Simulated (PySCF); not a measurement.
C$_{9}$H$_{12}$, triplet, at a GFN2-xTB geometry (a higher spin typed on purpose: for a closed-shell molecule this is an excited state). Base run: DF-SVWN5/3-21G (PySCF).

The PySCF input:
```python
from pyscf import gto, scf, dft

mol = gto.Mole()
mol.atom = '''
    C    -2.43845556   -1.58295786   -0.17446421
    C    -1.24197668   -0.71101951   -0.08901651
    C    -1.27777473    0.65544927   -0.09386595
    C    -0.12222693    1.42802585   -0.01122690
    C    -0.11461082    2.90766737   -0.01311012
    C     1.20413069    0.72398135    0.08624695
    C     1.27017564   -0.64099511    0.09329033
    C     2.58762237   -1.35578488    0.19013481
    C     0.09727611   -1.39423723    0.00935944
    H    -2.50076667   -2.23451925    0.70182125
    H    -3.35118623   -0.99580443   -0.24170971
    H    -2.37367139   -2.23740107   -1.04841971
    H    -2.23303238    1.16020278   -0.16406391
    H     0.35266926    3.29325032    0.89901907
    H    -1.12266172    3.30882257   -0.08697113
    H     0.47963376    3.29037146   -0.84942077
    H     2.08845806    1.33660313    0.14945446
    H     3.41073927   -0.64846596    0.24874154
    H     2.60849988   -1.99026061    1.07521912
    H     2.73599768   -1.99315155   -0.68056494
    H     0.12035998   -2.47042296    0.01280766
'''
mol.basis = '3-21g'
mol.spin = 2
mol.verbose = 4
mol.build()

mf = dft.UKS(mol)
mf.xc = 'lda,vwn'
mf = mf.density_fit(auxbasis='def2-universal-jkfit')
mf.kernel()
mf.analyze()
```

Variants of this job, named by their change:

```csv
change,ΔE vs base (mEh),SCF cycles,<S^2>,outcome
base,0.000,13,2.010,converged
init_guess = mod_huckel,0.000,16,2.010,converged
init_guess = atom,0.000,14,2.010,converged
diis_space = 4,0.000,18,2.010,converged
diis = off; damp = 0.6 (with mf.diis_start_cycle = 200; with mf.max_cycle = 150),0.000,37,2.010,converged
conv_tol = 1e-4,0.064,7,2.010,converged
DIIS = ADIIS,0.000,20,2.010,converged
diis = off; damp = 0.3 (with mf.diis_start_cycle = 200; with mf.max_cycle = 150),-,150,-,not converged
conv_tol = 1e-11,0.000,15,2.010,converged
diis_space = 2,-,50,-,not converged
conv_tol = 1e-12,0.000,19,2.010,converged
solver = newton; init_guess = 1e,-,-,-,cut at the time limit
level_shift = 0.3 (with mf.max_cycle = 100),0.000,25,2.010,converged
```

Open shells are given as the SCF converged; they aren't shown to be the lowest states, and a large step between rows can be another state.
